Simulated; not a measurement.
Reactions of C2H6Cl2Si, SMILES `C[Si](C)(Cl)Cl`.

Program: an electronic-structure code. Geometries: PBE0-D4/def2-TZVP. ΔE: electronic, gas phase. CBS: MP2 limit from def2 TZ/QZ plus the TZ coupled-cluster correction, frozen cores. This one scheme is used for every species. Elements past krypton have def2 core potentials. For Sn outer-core shells are correlated without core-valence functions, which leaves a few kJ/mol of doubt a bond. Each species was taken in one conformer, which may not be the lowest.

Task: Order these by ΔE at CCSD(T)/CBS, lowest first. (An estimate is asked.)
A. `C[Si](C)(Cl)Cl` + H₂S → `C[Si](S)(Cl)Cl` + CH₄
B. `C[Si](C)(Cl)Cl` + HCl → `C[Si](Cl)(Cl)Cl` + CH₄
C. `C[Si](C)(Cl)Cl` → Cl₂ + `C[Si]C`
D. `C[Si](C)(Cl)Cl` → `C[SiH2]C(Cl)Cl`
E. `C[Si](C)(Cl)Cl` + `N#[C][SnH2][C]#N` → `C[Si](C)(Cl)C#N` + `N#[C][SnH2][Cl]`
F. `C[Si](C)(Cl)Cl` + acetylene → `C#C[Si](C)(C)Cl` + HCl
G. `C[Si](C)(Cl)Cl` + `NBO` → `CB(N)O` + `C[SiH](Cl)Cl`
H. `C[Si](C)(Cl)Cl` + `O[SiH2]N[SiH2]Cl` → `CO[SiH2]N[SiH2]Cl` + `C[SiH](Cl)Cl`

Result: B (-92.6 kJ/mol), A (-54.3 kJ/mol), E (-5.2 kJ/mol), G (+12.7 kJ/mol), F (+64.8 kJ/mol), H (+110.2 kJ/mol), D (+361.5 kJ/mol), C (+622.8 kJ/mol).

Largest T1 diagnostic: 0.015, for `N#[C][SnH2][C]#N`.

Wall times of runs on species here: PBE0-D4/def2-TZVP vibrational analysis (15 runs), 1.5 s to 4.1 min each. They ran on 2 to 4 threads of various AMD EPYC and Arm Neoverse processors (where recorded), plus one NVIDIA H100 GPU for one of the runs. Some shared hosts and GPUs; development build.
